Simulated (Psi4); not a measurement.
magnesium atom (Mg), singlet.

The Psi4 input:
```
memory 2 GB

molecule mol {
0 1
  Mg    0.000000    0.000000    0.000000
}

set basis def2-tzvp
set reference rhf
set scf_type pk
set puream true
set d_convergence 1e-8

energy('scf')
print_variables()
```

Q: What does this run give for the total energy, dipole moment, number of basis functions?

A: 
```yaml
total_energy: -199.6066 Eh
dipole_moment: 0.00 D
number_of_basis_functions: 32
```
